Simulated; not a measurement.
Gas-phase electronic energies from the program, PBE0-D4/def2-TZVP geometries. CBS: MP2 limit from def2 TZ/QZ plus the TZ coupled-cluster correction, frozen cores. DFT in def2-TZVPP. def2 core potentials past Kr. For Sn outer-core shells are correlated without core-valence functions, which leaves a few kJ/mol of doubt a bond. Each species was taken in one conformer, which may not be the lowest. Close contacts that the SMILES don't draw, and that count in the energies: Al···F 1.99 Å in `F[CH](F)[AlH][SiH3]`.

Reaction (redistribution): `F[CH](F)[SnH2][SH]` + `[SiH3][AlH][PH2]` → `[PH2][SnH2][SH]` + `F[CH](F)[AlH][SiH3]`

`F[CH](F)[SnH2][SH]`:

```xyz
9

F    -0.102    1.743   -0.877
C    -0.965    0.745   -0.531
F    -1.741    1.209    0.483
Sn    0.197   -1.006    0.115
S     1.823   -0.206    1.679
H    -1.617    0.562   -1.393
H    -0.779   -2.131    0.938
H     0.942   -1.683   -1.265
H     2.242    0.766    0.850
```

`[SiH3][AlH][PH2]`:

Cartesian coordinates in Å:
```
Si 0.656 0.638 1.517
Al 0.535 -0.321 -0.739
P -1.408 -1.374 -1.455
H -0.577 0.373 2.311
H 0.826 2.119 1.439
H 1.816 0.103 2.287
H 1.799 -0.342 -1.703
H -2.275 -0.394 -0.904
H -1.372 -0.802 -2.754
```

`[PH2][SnH2][SH]`:

```xyz
8

P    -1.372   -1.325   -0.704
Sn    0.069    0.599   -0.022
S     2.290   -0.032   -0.713
H    -1.047   -2.059    0.468
H    -2.527   -0.744   -0.109
H     0.124    0.898    1.660
H    -0.420    2.009   -0.857
H     2.884    0.654    0.277
```

`F[CH](F)[AlH][SiH3]`:

Cartesian coordinates in Å:
```
F 2.036 -1.554 -1.784
C 1.201 -1.231 -0.798
F 1.925 -0.145 0.016
Al 0.189 0.460 -0.748
Si -1.465 0.722 1.037
H 1.156 -2.059 -0.088
H 0.484 1.474 -1.923
H -2.850 0.643 0.488
H -1.340 2.036 1.729
H -1.336 -0.345 2.070
```

Question: Is it downhill or uphill in electronic energy at CCSD(T)/CBS, and by how much? (An estimate is asked.)

Answer: Computed: Nearly level: ΔE = -0.02 eV.

Question: What do these levels give: r2SCAN-D4, B2PLYP, PBE, SCS-MP2/def2-TZVPP, CCSD/def2-TZVPP, MP2/CBS(def2)? (Best estimate.)

Answer: The calculation gave: r2SCAN-D4 -0.02, B2PLYP -0.02, PBE 0.02, SCS-MP2/def2-TZVPP -0.01, CCSD/def2-TZVPP 0.05, MP2/CBS(def2) -0.05 eV.

Largest T1 diagnostic among the species: 0.014.

In def2-TZVPP, CCSD(T) changes the Hartree–Fock value by −0.04 eV (the triples alone add −0.02 eV) and MP2 changes it by −0.08 eV. From PBE to PBE0 (25 % exact exchange), in def2-TZVPP and without D4, ΔE moves by +0.04 eV.

Wall times of runs on species here (8 to 10 atoms): PBE0-D4/def2-TZVPP single point (4 runs), 2 to 5.5 s each on 2 to 4 threads; r2SCAN-D4/def2-TZVPP single point (4 runs), 2.8 to 8.5 s each on 2 to 4 threads; CCSD(T)/def2-TZVPP single point (4 runs), 43 s to 7.2 min each on 2 to 4 threads; PBE0-D4/def2-TZVP relaxation (4 runs), 25 s to 2.4 min each on 2 to 4 threads; PBE0-D4/def2-TZVP vibrational analysis (2 runs), 1.9 min each on 2 threads. They ran on various AMD EPYC and Arm Neoverse processors. The hosts were shared, so the times are rough. The program was a development build.
